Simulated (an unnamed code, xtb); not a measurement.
## Two structures of CH8AlBSi

Structure I is `B[CH2][AlH][SiH3]`, a singlet and structure II is a singlet given by its coordinates. Both are isolated molecules in the gas phase, relaxed with B3LYP-D3(BJ)/def2-SVP; the shapes shown needn't be the lowest conformers.

I (Å):

```xyz
12

C     0.7377    2.7321    0.6731
Al   -1.1576    3.2372    0.3182
B     1.3392    2.5784   -0.7124
Si   -2.5206    1.7777   -1.1079
H     1.1325    1.5809   -1.3669
H     0.5314    1.7789    1.1999
H     1.9489    3.4856   -1.2324
H     1.1485    3.4992    1.3453
H    -1.7226    4.5381    1.0299
H    -2.2858    2.1234   -2.5468
H    -3.9891    1.8993   -0.8509
H    -2.1380    0.3423   -0.9294
```

II (Å):

```yaml
atoms:
  - { symbol: C, position_ang: [-1.3328, 1.1408, 0.8994] }
  - { symbol: Al, position_ang: [-0.9682, 2.3494, 2.4813] }
  - { symbol: B, position_ang: [-1.3396, 2.0542, -0.3121] }
  - { symbol: Si, position_ang: [0.2417, 0.2549, 1.3727] }
  - { symbol: H, position_ang: [-2.3684, 2.3201, -0.8903] }
  - { symbol: H, position_ang: [-0.3168, 2.5800, -0.6930] }
  - { symbol: H, position_ang: [-2.2504, 0.5715, 1.1100] }
  - { symbol: H, position_ang: [-0.1523, 3.6854, 2.2875] }
  - { symbol: H, position_ang: [-1.6808, 1.9240, 3.8256] }
  - { symbol: H, position_ang: [0.7167, 1.0591, 2.6085] }
  - { symbol: H, position_ang: [0.0492, -1.1263, 1.8848] }
  - { symbol: H, position_ang: [1.3681, 0.3554, 0.4124] }
```

Close contacts (Å): C1–Al2 2.02, C1–B3 1.52, C1–Si4 1.87, Al2–Si4 2.66, C1–H7 1.10, Al2–H8 1.58, Al2–H9 1.58, Al2–H10 2.13, B3–H5 1.21, B3–H6 1.21, Si4–H10 1.55, Si4–H11 1.49, Si4–H12 1.48.

Problem. Estimate E(II) − E(I) at the level CCSD(T)/def2-SVP + ΔMP2/def2-TZVPP.

Solution. Calculated at CCSD(T)/def2-SVP + ΔMP2/def2-TZVPP: E(II) − E(I) = −20.2 kJ/mol, so structure II lies lower.

Level by level:

| level | geometry | E(II) − E(I) (kJ/mol) | departure from the last row (kJ/mol) | job, with rough time for the two |
| --- | --- | --- | --- | --- |
| B3LYP-D3(BJ)/def2-SVP | B3LYP-D3(BJ)/def2-SVP | −11.2 | +9.0 | optimisation, 2 min |
| HF/def2-SVP | B3LYP-D3(BJ)/def2-SVP | −5.5 | +14.7 | part of the CCSD(T) run |
| MP2/def2-SVP | B3LYP-D3(BJ)/def2-SVP | −20.0 | +0.3 | part of the CCSD(T) run |
| CCSD(T)/def2-SVP | B3LYP-D3(BJ)/def2-SVP | −13.0 | +7.3 | single point |
| CCSD(T)/def2-SVP + ΔMP2/def2-TZVPP | B3LYP-D3(BJ)/def2-SVP | −20.2 |  | single point, 26 s |

The levels shown agree on the order. The largest departure from CCSD(T)/def2-SVP + ΔMP2/def2-TZVPP is that of HF/def2-SVP, 14.7 kJ/mol. Levels run at GFN2-xTB geometries aren't shown. The last row adds to CCSD(T) the change of the MP2 difference between the two basis sets, here −7.3 kJ/mol.

With harmonic frequencies from B3LYP-D3(BJ)/def2-SVP (ideal gas, rigid rotor, one conformer each, 400 K, 1 atm): on the last row, ΔE + ΔZPE = −23.2 kJ/mol. A mode under 50 cm⁻¹ makes harmonic enthalpies and free energies unreliable, so none is given.

The correlated steps freeze 12 core orbitals. Run with the unnamed code; the last row on 2 threads of Arm Neoverse V1 on a shared host.
